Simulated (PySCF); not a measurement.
**²⁹Si chemical shifts**

PySCF calculation with shielding tensors at PBE0/pcSseg-1 (GIAO) and GFN2-xTB structure; a single conformation, no solvent model, averaged over atoms made equivalent by symmetry, fast rotation or ring inversion, no relativistic terms.

Shieldings were converted by a linear fit to measured shifts: ²⁹Si: δ = 279.94 − 0.822σ (rms 8.9 ppm, 72 shifts, 25.8 ppm with the 6 outliers that the fit left out vs TMS, solution or neat liquid). A few per cent of atoms miss by over 2 rms, more outside the fitted compound classes.

Problem. Give the ²⁹Si shifts of `CO[SiH2][SiH](N)N`, `N[SiH](N)CO[SiH3]`, `CN[Si@H](O)[SiH2]N`, `C=C[C@@H]1C=C(C[SiH3])[C@@H]1F`, `O=C[C@H]([SiH3])O[SiH2]N([SiH3])[SiH3]`, `CO[Si@H](N)N[SiH3]`, `CN([SiH3])[SiH2]/N=C/CC#N`, `C=C[SiH2]/C(F)=C/[SiH2]O[SiH3]`, `O=CC(=O)[SiH2][SiH2]O`.

Solution. 
| compound | environment | δ (ppm) |
| --- | --- | --- |
| [CH3:1][O:2][SiH2:3][SiH:4]([NH2:5])[NH2:6] | Si3: silicon bonded to O, Si, 2 H | -28.2 |
| [CH3:1][O:2][SiH2:3][SiH:4]([NH2:5])[NH2:6] | Si4: silicon bonded to 2 N, Si, H | -32.8 |
| [NH2:1][SiH:2]([NH2:3])[CH2:4][O:5][SiH3:6] | Si2: silicon bonded to C, 2 N, H | -27.8 |
| [NH2:1][SiH:2]([NH2:3])[CH2:4][O:5][SiH3:6] | Si6: silicon bonded to O, 3 H | -36.8 |
| [CH3:1][NH:2][Si@H:3]([OH:4])[SiH2:5][NH2:6] | Si3: silicon bonded to N, O, Si, H | -14.6 |
| [CH3:1][NH:2][Si@H:3]([OH:4])[SiH2:5][NH2:6] | Si5: silicon bonded to N, Si, 2 H | -64.0 |
| C=C[C@@H]1C=C(C[SiH3])[C@@H]1F | silicon bonded to C, 3 H | -61.6 |
| [O:1]=[CH:2][C@H:3]([SiH3:4])[O:5][SiH2:6][N:7]([SiH3:8])[SiH3:9] | Si6: silicon bonded to N, O, 2 H | -33.7 |
| [O:1]=[CH:2][C@H:3]([SiH3:4])[O:5][SiH2:6][N:7]([SiH3:8])[SiH3:9] | Si8/9: silicon bonded to N, 3 H (×2) | -50.7 |
| [O:1]=[CH:2][C@H:3]([SiH3:4])[O:5][SiH2:6][N:7]([SiH3:8])[SiH3:9] | Si4: silicon bonded to C, 3 H | -67.2 |
| [CH3:1][O:2][Si@H:3]([NH2:4])[NH:5][SiH3:6] | Si3: silicon bonded to 2 N, O, H | -40.1 |
| [CH3:1][O:2][Si@H:3]([NH2:4])[NH:5][SiH3:6] | Si6: silicon bonded to N, 3 H | -56.9 |
| [CH3:1][N:2]([SiH3:3])[SiH2:4]/[N:5]=[CH:6]/[CH2:7][C:8]#[N:9] | Si4: silicon bonded to 2 N, 2 H | -35.0 |
| [CH3:1][N:2]([SiH3:3])[SiH2:4]/[N:5]=[CH:6]/[CH2:7][C:8]#[N:9] | Si3: silicon bonded to N, 3 H | -47.5 |
| [CH2:1]=[CH:2][SiH2:3]/[C:4]([F:5])=[CH:6]/[SiH2:7][O:8][SiH3:9] | Si7: silicon bonded to C, O, 2 H | -37.7 |
| [CH2:1]=[CH:2][SiH2:3]/[C:4]([F:5])=[CH:6]/[SiH2:7][O:8][SiH3:9] | Si9: silicon bonded to O, 3 H | -43.9 |
| [CH2:1]=[CH:2][SiH2:3]/[C:4]([F:5])=[CH:6]/[SiH2:7][O:8][SiH3:9] | Si3: silicon bonded to 2 C, 2 H | -46.8 |
| [O:1]=[CH:2][C:3](=[O:4])[SiH2:5][SiH2:6][OH:7] | Si6: silicon bonded to O, Si, 2 H | -42.8 |
| [O:1]=[CH:2][C:3](=[O:4])[SiH2:5][SiH2:6][OH:7] | Si5: silicon bonded to C, Si, 2 H | -65.1 |

Time and hardware: 9 timed runs behind this (PBE0/pcSseg-1 NMR shielding; inputs of 13 to 22 atoms) took 16 s to 1.9 min of wall time each (median 49 s), on one thread of various Arm Neoverse processors. The hosts were shared, so the times are rough.
